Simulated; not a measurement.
Q: Isoelectronic series with 52 electrons, all held in the configuration [Kr] 4d10 5s2 5p4, which need not be the ground one along the series. Calculated with a radial shooting solver on a logarithmic mesh with Libxc functionals: scalar-relativistic Kohn-Sham, SCAN, spin-unpolarised, spherical densities, finite nucleus; meta-GGA in the generalised Kohn-Sham scheme; Fermi nuclear charge, rms radius of each element as measured or else 0.836 A^(1/3) + 0.57 fm. Total energies (hartree) and mean radii <r> (bohr):

| ion | E (hartree) | 5p | 5s | 4d |
|---|---|---|---|---|
| Te | -6795.62493 | 2.651 | 2.100 | 0.9724 |
| Xe2+ | -7447.21012 | 2.084 | 1.795 | 0.8752 |
| Ba4+ | -8133.0731 | 1.775 | 1.582 | 0.7977 |
| Ce6+ | -8853.5090 | 1.565 | 1.421 | 0.7341 |
| Nd8+ | -9608.8903 | 1.408 | 1.295 | 0.6808 |
| Sm10+ | -10399.6107 | 1.284 | 1.191 | 0.6353 |
| Gd12+ | -11226.1884 | 1.183 | 1.104 | 0.5958 |
| Dy14+ | -12089.1255 | 1.099 | 1.030 | 0.5612 |
| Er16+ | -12988.9931 | 1.026 | 0.9652 | 0.5306 |
| Yb18+ | -13926.3696 | 0.9633 | 0.9085 | 0.5033 |
| Hf20+ | -14901.9300 | 0.9082 | 0.8582 | 0.4788 |
| W22+ | -15916.3770 | 0.8593 | 0.8132 | 0.4566 |
| Os24+ | -16970.4281 | 0.8156 | 0.7726 | 0.4364 |
| Pt26+ | -18064.9460 | 0.7763 | 0.7357 | 0.4179 |
| Hg28+ | -19200.7443 | 0.7406 | 0.7020 | 0.4010 |
| Pb30+ | -20378.7845 | 0.7081 | 0.6711 | 0.3854 |
| Rn34+ | -22865.4079 | 0.6509 | 0.6162 | 0.3575 |
| Ra36+ | -24176.5074 | 0.6257 | 0.5917 | 0.3450 |

Estimate the row of Po32+.

A: E (hartree) -21600.0219; 5p 0.6783; 5s 0.6426; 4d 0.3709.

Timing: 19 timed runs behind this needed 0.15 to 5.6 s of wall time each (median 0.15 s), on one thread of Arm Neoverse N1. The hosts were shared with other jobs, which can slow a run.
